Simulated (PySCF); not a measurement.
## Telling isomers of C7H7OP apart by NMR

PySCF calculation with NMR shieldings at PBE0/pcSseg-1/GIAO and coordinates at the GFN2-xTB level; one conformer, relativity neglected, no solvent, averaged over atoms made equivalent by symmetry, fast rotation or ring inversion.

References, each an isolated molecule treated in the same way: TMS for 1H (σ = 31.72 ppm), 13C (σ = 186.93 ppm). Splittings of carbon signals by F and P are missing where no couplings were computed. Where no couplings were computed, multiplicities follow the n + 1 count of equivalent neighbours, and m marks all less simple cases (inequivalent or close neighbours, rings, F or P nearby). Shifts are as computed. Against solution values, carbons near 30 ppm lie about +3 ppm off and those near 130 ppm about +5 ppm. Of 1211 compounds with measured shifts, 218 miss one by over three times the rms of a fit or turn the order of signals round; such compounds aren't used in these exercises.

(1) Tabulate the signals of `Cc1cccpc1C=O`, `C#CP1(=O)C=CCC=C1`, `Cc1cc(C=O)ccp1`, `CC(=O)c1cccpc1`, `Cc1ccpc(C=O)c1` and their relative energies.

(2) What is the quickest way to tell C#CP1(=O)C=CCC=C1 from Cc1ccpc(C=O)c1?

(3) What is the quickest way to tell Cc1cccpc1C=O from Cc1ccpc(C=O)c1?

(4) What is the quickest way to tell Cc1cc(C=O)ccp1 from CC(=O)c1cccpc1?

Answers

(1) 
| SMILES | carbon types | δC | δH | E rel. (kcal/mol) |
| --- | --- | --- | --- | --- |
| Cc1cccpc1C=O | 2×C 4×CH 1×CH3 | 199.9, 170.9, 162.7, 157.3, 140.5, 138.7, 30.2 | 10.67 (m, 1H), 9.36 (m, 1H), 8.15 (m, 1H), 7.75 (m, 1H), 3.13 (s, 3H) | 4.7 |
| C#CP1(=O)C=CCC=C1 | 1×C 5×CH 1×CH2 | 152.2, 138.1, 92.2, 84.9, 33.5 | 7.12 (m, 2H), 6.62 (m, 2H), 3.14 (m, 1H), 2.73 (m, 1H), 2.08 (m, 1H) | 56.9 |
| Cc1cc(C=O)ccp1 | 2×C 4×CH 1×CH3 | 196.9, 181.5, 166.1, 140.6, 139.8, 137.8, 27.3 | 10.27 (s, 1H), 9.34 (m, 1H), 8.94 (m, 1H), 8.12 (m, 1H), 3.05 (m, 3H) | 3.0 |
| CC(=O)c1cccpc1 | 2×C 4×CH 1×CH3 | 201.4, 170.9, 165.0, 142.3, 139.8, 136.0, 28.6 | 9.75 (m, 1H), 9.42 (m, 1H), 8.86 (m, 1H), 8.43 (m, 1H), 2.78 (s, 3H) | 0.0 |
| Cc1ccpc(C=O)c1 | 2×C 4×CH 1×CH3 | 197.3, 175.8, 168.8, 145.2, 144.9, 143.6, 26.2 | 10.25 (m, 1H), 9.41 (m, 1H), 8.16 (m, 1H), 8.07 (m, 1H), 2.73 (s, 3H) | 4.7 |

Energies are electronic energies at PBE0/pcSseg-1 on these geometries, without zero-point or thermal terms, each for the one conformer computed, which needn't be the lowest.

(2) Count the carbon signals: 5 against 7. The first has an allylic sp3 CH2 at 33.5 ppm, the second a substituted aromatic carbon (C) at 175.8 ppm. Their most deshielded carbons lie at 152.2 and 197.3 ppm. In the proton spectra the most deshielded non-exchanging signals are 7.12 (m, 2H) and 10.25 (m, 1H).

(3) Both give the same number of carbon signals, with the same numbers of each carbon type, so the positions decide. The first has a substituted aromatic carbon (C) at 157.3 ppm, the second a substituted aromatic carbon (C) at 144.9 ppm. Their most deshielded carbons lie at 199.9 and 197.3 ppm. In the proton spectra the most deshielded non-exchanging signals are 10.67 (m, 1H) and 10.25 (m, 1H).

(4) Both give the same number of carbon signals, with the same numbers of each carbon type, so the positions decide. The first has an aldehyde carbonyl carbon (CH) at 196.9 ppm, the second a ketone carbonyl carbon (C) at 201.4 ppm. In the proton spectra the most deshielded non-exchanging signals are 10.27 (s, 1H) and 9.75 (m, 1H).

Cost: 5 timed runs behind this (PBE0/pcSseg-1 NMR shielding; inputs of 16 atoms) took 25 to 90 s of wall time each (median 42 s), on one thread of Arm Neoverse V1 or Intel Xeon 6975P-C (where recorded). Some hosts were shared with other jobs, which can slow a run.
